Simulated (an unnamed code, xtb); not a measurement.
Relative energy of two isomers of C4H10Cl2Si

We compare X, `CC[C@H](C)[SiH](Cl)Cl`, a singlet, with Y, `C[C@@H](CCl)[Si@H](C)Cl`, a singlet. Both are isolated molecules in the gas phase, relaxed with PBE-D3(BJ)/def2-SVP; each stands in its lowest conformer found.

Problem. Which of the two would you expect CCSD(T)/def2-SVP + ΔMP2/def2-TZVPP electronic energies to favour?

Solution. Structure X; the calculation gives E(Y) − E(X) = +107.2 kJ/mol.

The same difference at several levels:

```
                             level             geometry  E(Y) − E(X) (kJ/mol)  departure from the last row (kJ/mol)  job, with rough time for the two
                          GFN2-xTB             GFN2-xTB                  +130.3                                 +23.1                      optimisation
                         HF/STO-3G             GFN2-xTB                  +102.1                                  −5.1              single point, 0.46 s
                r2SCAN-D4/def2-SVP             GFN2-xTB                  +108.8                                  +1.5               single point, 5.2 s
               PBE-D3(BJ)/def2-SVP  PBE-D3(BJ)/def2-SVP                  +105.3                                  −2.0                optimisation, 27 s
                       HF/def2-SVP  PBE-D3(BJ)/def2-SVP                  +116.1                                  +8.9           part of the CCSD(T) run
                      MP2/def2-SVP  PBE-D3(BJ)/def2-SVP                  +115.9                                  +8.6           part of the CCSD(T) run
                  CCSD(T)/def2-SVP  PBE-D3(BJ)/def2-SVP                  +112.7                                  +5.4                      single point
CCSD(T)/def2-SVP + ΔMP2/def2-TZVPP  PBE-D3(BJ)/def2-SVP                  +107.2                                                     single point, 2 min
```

As drawn, Y has 1 C–Cl, 1 C–Si in place of 1 C–C, 1 Cl–Si.

None of the levels shown reverses the order. The largest departure from CCSD(T)/def2-SVP + ΔMP2/def2-TZVPP is that of GFN2-xTB, 23.1 kJ/mol. The last row adds to CCSD(T) the change of the MP2 difference between the two basis sets, here −5.4 kJ/mol.

With thermal terms from frequencies at re-optimised GFN2-xTB minima (ideal gas, soft modes damped towards free rotors, one conformer each, 298.15 K, 1 atm): on the last row, ΔE + ΔZPE = +101.1, ΔH = +101.8, ΔG = +100.3 kJ/mol.

The correlated steps freeze 19 core orbitals. Programs: unnamed code, xtb 6.7.1; the last row on 4 threads of Arm Neoverse V2 on a shared host.
